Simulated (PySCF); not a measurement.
CH5AlClNO. Atoms are numbered in the order given.

```xyz
10

Al    -0.2392     0.4255     0.1704
Cl     1.3378    -0.5529     1.1536
O     -0.8080    -0.1917    -1.2946
C     -0.4936    -1.2736    -2.1234
H     -0.2226    -0.9193    -3.1338
H      0.3526    -1.8703    -1.7342
H     -1.3634    -1.9466    -2.2270
N     -0.9454     1.8700     0.8779
H     -0.6484     2.2876     1.7526
H     -1.7064     2.4007     0.4687
```
Charge 0, spin multiplicity 1.

Geometry: ωB97X-D3(BJ)/def2-SVP. The structure was generated by enumeration; whether it is a known compound was not checked. Other conformers were not sampled.

Method: PySCF with PBE/def2-TZVP.

ESP charges are fitted to the potential on shells at 1.4 to 2.0 van der Waals radii. Atomic charges (e):

| atom | IAO | Mulliken | ESP fit | meta-Löwdin |
|---|---|---|---|---|
| Al1 | 1.12 | 0.53 | 0.95 | 0.98 |
| Cl2 | -0.36 | -0.26 | -0.29 | -0.34 |
| O3 | -0.64 | -0.28 | -0.34 | -0.60 |
| C4 | -0.20 | -0.20 | -0.31 | -0.12 |
| H5 | 0.14 | 0.11 | 0.13 | 0.11 |
| H6 | 0.13 | 0.11 | 0.09 | 0.10 |
| H7 | 0.14 | 0.11 | 0.13 | 0.11 |
| N8 | -0.88 | -0.59 | -1.22 | -0.73 |
| H9 | 0.28 | 0.23 | 0.42 | 0.24 |
| H10 | 0.28 | 0.23 | 0.43 | 0.24 |
